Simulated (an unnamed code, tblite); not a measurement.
Cost and result up the ladder for trans-PtH2(AsH3)2 (As2PtH8) (11 atoms). Charge 0, multiplicity 1. Geometry: r2SCAN-D4/def2-SVP.

Cartesian coordinates in Å:
```
Pt -0.045 0.021 0.014
H -1.563 0.622 0.271
As 0.650 2.035 -0.970
H 1.611 2.004 -2.134
H 1.425 2.975 -0.078
H -0.334 3.036 -1.531
H 1.479 -0.581 -0.244
As -0.661 -2.030 0.973
H 0.356 -2.852 1.728
H -1.122 -3.095 0.007
H -1.797 -2.134 1.963
```

The unnamed code on 4 threads of Arm Neoverse V1 on a shared host. Times are rough, summed over both states, and most runs start from the orbitals of an earlier one. PBE0-D4/def2-TZVP serves as the yardstick here, not as an exact answer. The other state is a doublet.

In the def2 sets Pt takes a core potential; there is no spin–orbit coupling. The xTB rows come from tblite. HOMO above LUMO, or a gap near zero within one spin, warns that the state may not be the lowest or that an electron is smeared out.

Raw xTB energies of ions are shifted by several eV.

```json
{"level": "GFN2-xTB", "functions": "35"}
{"level": "GFN1-xTB", "functions": "43"}
{"level": "PBE-D4/def2-TZVP", "functions": "184", "wall time": "7.8 s"}
{"level": "PBE0-D4/def2-TZVP", "functions": "184", "wall time": "19 s"}
{"level": "r2SCAN-D4/def2-TZVP", "functions": "184", "wall time": "30 s"}
```

Problem. Estimate what each level gives for the vertical IE (eV).

Solution. 
| level | vertical IE (eV) | difference from PBE0-D4/def2-TZVP (eV) | remarks |
| --- | --- | --- | --- |
| GFN2-xTB | 12.60 | 4.31 | – |
| GFN1-xTB | 13.53 | 5.24 | – |
| PBE-D4/def2-TZVP | 8.19 | -0.10 | gap within one spin near zero (+1 doublet) |
| PBE0-D4/def2-TZVP | 8.29 | 0.00 | – |
| r2SCAN-D4/def2-TZVP | 8.24 | -0.05 | – |
